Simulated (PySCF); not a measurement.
Constitutional and geometric isomers with formula H3B2N. Isolated molecules, 0 K electronic values unless said otherwise. One relaxed conformer stands for each flexible species; it need not be the lowest. Strings in code marks are SMILES.

The T1 excitation (TDA) from two functionals at the same geometries (CAM-B3LYP-D3(BJ)/def2-TZVP), both in PySCF: PBE-D3(BJ)/def2-TZVP and CAM-B3LYP-D3(BJ)/def2-TZVP. Excitations are Tamm–Dancoff values on a coarser integration grid. The basis has no diffuse functions, so Rydberg states are missing or too high.

| species | CAM-B3LYP-D3(BJ)/def2-TZVP (eV) |
|---|---|
| `BN=B` | 4.15 |
| `BB=N` | 4.07 |

Q: What does PBE-D3(BJ)/def2-TZVP give for each?

A: 
- `BN=B`: 3.70
- `BB=N`: 3.25
PBE puts T1 lower than CAM-B3LYP in both isomers, and by more in `BB=N`.
